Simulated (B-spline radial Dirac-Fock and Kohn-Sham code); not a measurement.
Model: independent-particle radiative and Coulomb Auger rates from relativistic LDA hole-state orbitals, with Dirac-Fock energies. Program: a radial atomic solver. Free neutral atoms.

Question: Order these holes by natural width, smallest first.
A. Ra K (1s)
B. Os L2 (2p1/2)
C. At L2 (2p1/2)
D. Cl K (1s)
E. Rh L3 (2p3/2)

Answer: D (0.596 eV), E (1.97 eV), B (5.14 eV), C (6.65 eV), A (77.8 eV).

Values without a named source are computed, but for edge energies of neutral atoms, which are taken from tables.
